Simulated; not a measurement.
CH₆FNOSi (`NC[SiH](O)F`). Total charge 0; spin multiplicity 1.

```xyz
11

N    -0.895   -0.811   -0.832
C     0.157   -0.822    0.193
Si    0.716    0.947    0.507
O    -0.510    1.899    0.010
F     0.986    1.120    2.072
H    -0.498   -0.681   -1.755
H    -1.393   -1.692   -0.853
H    -0.290   -1.157    1.136
H     0.990   -1.507   -0.012
H     1.978    1.353   -0.151
H    -1.241    1.352   -0.315
```

Task: List the harmonic frequencies (cm⁻¹, unscaled) at PBE0-D4/def2-TZVP. (Estimate.)

Result: the program gave: 55, 169, 231, 265, 336, 388, 556, 662, 714, 812, 851, 872, 921, 962, 1000, 1068, 1095, 1265, 1349, 1467, 1662, 2248, 3009, 3079, 3525, 3604, 3753.

Task: Is this a minimum?

Result: Yes, all 27 modes are real.

Task: Give the ideal-gas thermochemistry at 298.15 K and 1 bar (rigid rotor, harmonic oscillator; point group C1, symmetry number 1).

Result: Zero-point energy 214.8 kJ/mol; H(298) − E = 235.1 kJ/mol; entropy 339.4 J/(mol·K), of which translation 165.7, rotation 110.8, vibration 63.0; G(298) − E = 133.9 kJ/mol. Modes under 100 cm⁻¹ are hindered rotations or soft bends, so the harmonic entropy is rough.

Task: And at 400, 500, 600, 800 and 1000 K?

Result: 
```
T (K)  H − E (kJ/mol)  S (J/mol/K)  G − E (kJ/mol)
  400           247.1        373.8            97.6
  500           261.0        404.7            58.6
  600           276.4        432.8            16.7
  800           311.0        482.4           -74.9
 1000           349.2        524.9          -175.8
```

Wall times of runs on this molecule (11 atoms): PBE0-D4/def2-TZVP relaxation, 55 s; PBE0-D4/def2-TZVP vibrational analysis, 2.6 min. They ran on 4 threads of Arm Neoverse V1. The hosts were shared, and the program was a development build.
